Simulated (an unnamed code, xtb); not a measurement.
## Two isomers of C7H6OS

Structure a is `O=Cc1ccccc1S`, a singlet and structure b is `O=Cc1cccc(S)c1`, a singlet. Both are isolated molecules in the gas phase, relaxed with r2SCAN-D4/def2-SVP; the shapes shown needn't be the lowest conformers.

a (Å):

```csv
atom,x (Å),y (Å),z (Å)
C,1.6853,-1.8238,-2.0205
C,0.8371,-0.9336,-1.2260
C,0.7266,0.3986,-1.6818
C,-0.0475,1.3372,-1.0152
C,-0.7363,0.9427,0.1431
C,-0.6478,-0.3621,0.6175
C,0.1346,-1.3259,-0.0491
O,1.9199,-3.0067,-1.8088
S,0.1790,-2.9402,0.6301
H,2.1496,-1.3255,-2.9097
H,1.2752,0.6778,-2.5884
H,-0.1205,2.3634,-1.3835
H,-1.3528,1.6664,0.6848
H,-1.1898,-0.6559,1.5212
H,1.0214,-3.4142,-0.3466
```

b (Å):

```
atom    x (Å)    y (Å)    z (Å)
   C   0.5605   1.9489  -1.3994
   C   0.0647   0.6548  -0.8730
   C  -0.0928  -0.4415  -1.7373
   C  -0.5598  -1.6478  -1.2223
   C  -0.8693  -1.7709   0.1374
   C  -0.7135  -0.6771   1.0061
   C  -0.2427   0.5396   0.4880
   O   0.8526   2.1497  -2.5567
   S  -1.0819  -0.7502   2.7351
   H   0.6505   2.7600  -0.6258
   H   0.1566  -0.3162  -2.7941
   H  -0.6896  -2.5138  -1.8779
   H  -1.2351  -2.7271   0.5238
   H  -1.4761  -2.0414   2.7546
   H  -0.1126   1.4074   1.1446
```

Quicker runs give these differences E(b) − E(a): GFN2-xTB +3.54 kcal/mol; HF/STO-3G −2.66 kcal/mol (at GFN2-xTB geometries); r2SCAN-D4/def2-SVP//GFN2-xTB +3.96 kcal/mol.

Question: Which of the two would you expect CCSD(T)/def2-SVP + ΔMP2/def2-TZVPP electronic energies to favour?

Answer: Too close to call at this level: CCSD(T)/def2-SVP + ΔMP2/def2-TZVPP gives E(b) − E(a) = +0.53 kcal/mol.

Level by level:

| level | geometry | E(b) − E(a) (kcal/mol) | departure from the last row (kcal/mol) | job, with rough time for the two |
| --- | --- | --- | --- | --- |
| GFN2-xTB | GFN2-xTB | +3.54 | +3.01 | optimisation |
| HF/STO-3G | GFN2-xTB | −2.66 | −3.19 | single point, 0.58 s |
| r2SCAN-D4/def2-SVP//GFN2-xTB | GFN2-xTB | +3.96 | +3.44 | single point, 6.6 s |
| r2SCAN-D4/def2-SVP | r2SCAN-D4/def2-SVP | +4.13 | +3.61 | optimisation, 47 s |
| HF/def2-SVP | r2SCAN-D4/def2-SVP | −3.24 | −3.77 | part of the CCSD(T) run |
| MP2/def2-SVP | r2SCAN-D4/def2-SVP | +0.61 | +0.08 | part of the CCSD(T) run |
| CCSD(T)/def2-SVP | r2SCAN-D4/def2-SVP | +0.04 | −0.48 | single point |
| CCSD(T)/def2-SVP + ΔMP2/def2-TZVPP | r2SCAN-D4/def2-SVP | +0.53 |  | single point, 2.9 min |

As drawn, both hold the same kinds of bond in the same numbers.

The largest departure from CCSD(T)/def2-SVP + ΔMP2/def2-TZVPP is that of HF/def2-SVP, 3.77 kcal/mol. The last row adds to CCSD(T) the change of the MP2 difference between the two basis sets, here +0.48 kcal/mol.

With thermal terms from frequencies at re-optimised GFN2-xTB minima (ideal gas, soft modes damped towards free rotors, one conformer each, 298.15 K, 1 atm): on the last row, ΔE + ΔZPE = +0.05, ΔH = +0.42, ΔG = −0.56 kcal/mol.

The correlated steps freeze 13 core orbitals. Codes used: unnamed code, xtb 6.7.1; the last row on 4 threads of Arm Neoverse V1 on a shared host.
